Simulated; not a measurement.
Reactions of CH$_{7}$ClOSi$_{2}$ (`C[SiH](Cl)[SiH2]O`).

Isolated molecules relaxed with PBE0-D4/def2-TZVP; ΔE leaves out vibrations. CBS: MP2 limit from def2 TZ/QZ plus the TZ coupled-cluster correction, frozen cores. This one scheme is used for every species. One conformer a species, not always the lowest.

Problem. Order these by ΔE at CCSD(T)/CBS, lowest first. (Estimate.)
A. `C[SiH](Cl)[SiH2]O` + `N[Si](O)(F)F` → `O[SiH2]N[Si](O)(F)F` + `C[SiH2]Cl`
B. `C[SiH](Cl)[SiH2]O` + `BN` → `BN[SiH](C)Cl` + `O[SiH3]`
C. `C[SiH](Cl)[SiH2]O` → `C[SiH2]O` + `[SiH]Cl`
D. `C[SiH](Cl)[SiH2]O` + H₂O → `C[SiH](O)[SiH2]O` + HCl
E. `C[SiH](Cl)[SiH2]O` + CH₄ → `C[SiH2][SiH](C)Cl` + H₂O
F. `C[SiH](Cl)[SiH2]O` + HCl → `C[SiH](Cl)Cl` + `O[SiH3]`
G. `C[SiH](Cl)[SiH2]O` + SiH₄ → `O[SiH2][SiH]([SiH3])Cl` + CH₄
H. `C[SiH](Cl)[SiH2]O` → `C[SiH2]Cl` + `O[SiH]`

Solution. F (-110.5 kJ/mol), A (-84.4 kJ/mol), B (-62.4 kJ/mol), G (-4.8 kJ/mol), D (+17.8 kJ/mol), E (+84.0 kJ/mol), H (+175.6 kJ/mol), C (+190.7 kJ/mol).

Largest T1 diagnostic: 0.016, for `O[SiH]`.

Wall-clock times of runs on species here: PBE0-D4/def2-TZVP relaxation (18 runs), 0.65 to 71 s each. They ran on 2 to 4 threads of various AMD EPYC and Arm Neoverse processors (where recorded), plus one NVIDIA H100 GPU for 2 of the runs. Some shared hosts and GPUs; development build.
